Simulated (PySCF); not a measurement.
C5H6BF. Atoms are numbered in the order given.

```xyz
13

C     -0.5778     2.7268     0.0000
C     -0.0255     1.6460     0.0000
C      0.5832     0.3525     0.0000
C      1.9275     0.2194     0.0000
B     -0.3492    -0.9163     0.0000
C      0.1218    -2.4083     0.0000
F     -1.6614    -0.6926     0.0000
H     -1.0641     3.6846     0.0000
H      2.5950     1.0862     0.0000
H      2.3936    -0.7688     0.0000
H     -0.3048    -2.9197     0.8796
H      1.2076    -2.5665     0.0000
H     -0.3048    -2.9197    -0.8796
```
Charge 0, spin multiplicity 1.

Coordinates come from a PBE0-D3(BJ)/def2-SVP optimisation. The structure was generated by enumeration, and PubChem lists no compound with its InChIKey, so it may never have been made. Other conformers were not sampled.

These are PySCF with PBE/def2-TZVP values and carry that method's errors.

ESP charges are fitted to the potential on shells at 1.4 to 2.0 van der Waals radii. Atomic charges (e):

```
atom  ESP fit  meta-Löwdin  Löwdin
----  -------  -----------  ------
C1      -0.48        -0.21   -0.08
C2       0.10        -0.02   -0.06
C3      -0.08        -0.10   -0.12
C4      -0.36        -0.19   -0.08
B5       0.67         0.41   -0.64
C6      -0.83        -0.49   -0.25
F7      -0.28        -0.26    0.37
H8       0.31         0.17    0.13
H9       0.19         0.13    0.13
H10      0.16         0.13    0.13
H11      0.21         0.15    0.16
H12      0.19         0.12    0.14
H13      0.21         0.15    0.16
```

Q: Give the Mayer and Wiberg (Löwdin basis) orders of the bonds. (An estimate is asked for; the answer gives what the named calculation found.)

A: 
| bond | Mayer | Wiberg |
|---|---|---|
| C1–C2 | 2.61 | 2.86 |
| C2–C3 | 1.21 | 1.27 |
| C3–C4 | 1.71 | 1.87 |
| C3–B5 | 1.01 | 1.07 |
| B5–C6 | 1.07 | 1.33 |
| B5–F7 | 1.27 | 2.07 |
| C1–H8 | 1.00 | 0.92 |
| C4–H9 | 0.94 | 0.88 |
| C4–H10 | 0.94 | 0.87 |
| C6–H11 | 0.93 | 0.84 |
| C6–H12 | 0.95 | 0.87 |
| C6–H13 | 0.93 | 0.84 |
